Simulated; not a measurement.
Reactions of `F[Si](F)(F)[SeH]`.

Computed with an electronic-structure code on PBE0-D4/def2-TZVP structures; ΔE is electronic, products minus reactants. CBS: MP2 limit from def2 TZ/QZ plus the TZ coupled-cluster correction, frozen cores. This one scheme is used for every species, atoms too. DFT in def2-TZVPP. No spin–orbit coupling; open shells (•) take unrestricted orbitals. Spin–orbit coupling would lower the free atoms: a little for F, Si; clearly for Se. Bonds to Ga, Se, Zn are less sure, by a few kJ/mol each and by 10 to 20 or more in all where they break to atoms, as the def2 sets lack core-valence functions. Scalar relativity is left out up to krypton. Each species was taken in one conformer, which may not be the lowest.

| reaction | B2PLYP (kcal/mol) | CCSD/CBS(def2) (kcal/mol) | PBE0-D4 (kcal/mol) | CCSD(T)/CBS(def2) (kcal/mol) |
| --- | --- | --- | --- | --- |
| `F[Si](F)(F)[SeH]` → 3 F• + H• + Se• + Si• | 562.4 | 566.7 | 561.0 | 576.8 |
| `F[Si](F)(F)[SeH]` + dimethyl ether → `COC[SeH]` + `F[SiH](F)F` | 20.2 | 21.2 | 21.6 | 20.7 |
| `F[Si](F)(F)[SeH]` + `ClBCl` → `ClB(Cl)[SeH]` + `F[SiH](F)F` | -2.4 | -1.9 | -1.9 | -2.5 |
| `F[Si](F)(F)[SeH]` + `OPO` → `OP(O)[SeH]` + `F[SiH](F)F` | 5.0 | 6.5 | 5.3 | 5.8 |
| `F[Si](F)(F)[SeH]` + `[Cl][GaH][Cl]` → `[Cl][Ga]([Cl])[SeH]` + `F[SiH](F)F` | -12.7 | -12.1 | -11.0 | -12.1 |
| `F[Si](F)(F)[SeH]` + `[CH3][Zn][F]` → `[F][Zn][CH2][SeH]` + `F[SiH](F)F` | 25.1 | 25.4 | 27.0 | 25.4 |
| `F[Si](F)(F)[SeH]` + H₂Se → `F[Si](F)([SeH])[SeH]` + H–F | 22.4 | 20.9 | 17.8 | 19.8 |
| `F[Si](F)(F)[SeH]` → F• + `F[Si](F)[SeH]`• | 157.5 | 161.2 | 154.2 | 163.1 |
| `F[Si](F)(F)[SeH]` + F• → `F[Si](F)(F)[Se]`• + H–F | -54.3 | -54.2 | -52.5 | -54.8 |
| `F[Si](F)(F)[SeH]` + CH₄ → `C[Si](F)(F)F` + H₂Se | 9.7 | 9.8 | 10.3 | 10.2 |

Largest T1 diagnostic: 0.016, for `[CH3][Zn][F]`.

Wall-clock times of runs on species here (2 to 10 atoms): PBE0-D4/def2-TZVPP single point (19 runs), 0.15 to 11 s each; PBE0-D4/def2-TZVP vibrational analysis (17 runs), 1.2 s to 2.5 min each. They ran on 2 to 4 threads of various AMD EPYC, Arm Neoverse and Intel Xeon processors (where recorded). Some hosts were shared with other jobs. The program was a development build.
